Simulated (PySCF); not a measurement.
Isomers of C2H10O3Si2, mass 138.017 u with the commonest isotopes. The calculation used PBE0/def2-SVPD in PySCF (dipole) on a GFN2-xTB geometry, gas phase. One conformer each, none proved a minimum here; rigid rotors.

Problem. Order these by rotational constant A, smallest first.
A. `[CH3:1][O:2][SiH2:3][O:4][CH2:5][O:6][SiH3:7]` with C1–O2–Si3–O4 -178°, O2–Si3–O4–C5 -179°, Si3–O4–C5–O6 101°, O4–C5–O6–Si7 -42°
B. `[CH3:1][O:2][SiH:3]([O:4][CH3:5])[O:6][SiH3:7]` with C1–O2–Si3–O4 -54°, O2–Si3–O4–C5 171°, O2–Si3–O6–Si7 -59°
C. `[CH3:1][O:2][SiH2:3][O:4][SiH2:5][O:6][CH3:7]` with C1–O2–Si3–O4 -52°, O2–Si3–O4–Si5 -10°, Si3–O4–Si5–O6 -11°, O4–Si5–O6–C7 -51°

Solution. B (1879 MHz), C (2351 MHz), A (3885 MHz).

Problem. Order these by dipole moment, smallest first.
A. `[CH3:1][O:2][SiH:3]([O:4][CH3:5])[O:6][SiH3:7]` with C1–O2–Si3–O4 -54°, O2–Si3–O4–C5 171°, O2–Si3–O6–Si7 -59°
B. `[CH3:1][O:2][SiH2:3][O:4][CH2:5][O:6][SiH3:7]` with C1–O2–Si3–O4 -178°, O2–Si3–O4–C5 -179°, Si3–O4–C5–O6 101°, O4–C5–O6–Si7 -42°
C. `[CH3:1][O:2][SiH2:3][O:4][SiH2:5][O:6][CH3:7]` with C1–O2–Si3–O4 -52°, O2–Si3–O4–Si5 -10°, Si3–O4–Si5–O6 -11°, O4–Si5–O6–C7 -51°

Solution. C (0.77 D), A (1.65 D), B (2.19 D).

Problem. Order these by radius of gyration √(Σ m r²/M), largest first.
A. `[CH3:1][O:2][SiH:3]([O:4][CH3:5])[O:6][SiH3:7]` with C1–O2–Si3–O4 -54°, O2–Si3–O4–C5 171°, O2–Si3–O6–Si7 -59°
B. `[CH3:1][O:2][SiH2:3][O:4][CH2:5][O:6][SiH3:7]` with C1–O2–Si3–O4 -178°, O2–Si3–O4–C5 -179°, Si3–O4–C5–O6 101°, O4–C5–O6–Si7 -42°
C. `[CH3:1][O:2][SiH2:3][O:4][SiH2:5][O:6][CH3:7]` with C1–O2–Si3–O4 -52°, O2–Si3–O4–Si5 -10°, Si3–O4–Si5–O6 -11°, O4–Si5–O6–C7 -51°

Solution. B (2.282 Å), A (2.049 Å), C (2.000 Å).

| SMILES | point group | Ia (u·Å²) | Ib (u·Å²) | Ic (u·Å²) | κ | μa (D) | μb (D) | μc (D) |
| --- | --- | --- | --- | --- | --- | --- | --- | --- |
| CO[SiH2]OCO[SiH3] | C1 | 130.09 | 616.76 | 690.89 | -0.94 | 1.49 | 0.36 | 1.56 |
| CO[SiH](OC)O[SiH3] | C1 | 268.92 | 358.95 | 531.01 | -0.02 | 0.77 | 0.56 | 1.35 |
| CO[SiH2]O[SiH2]OC | C2 | 214.93 | 384.54 | 504.59 | -0.54 | 0.01 | 0.77 | 0.01 |

Cost: 3 timed runs behind this (TDDFT PBE0/def2-SVPD; inputs of 17 atoms) took 39 to 64 s of wall time each, on one thread of Arm Neoverse V1 or Intel Xeon Platinum 8259CL. The hosts were shared with other jobs, which can slow a run.
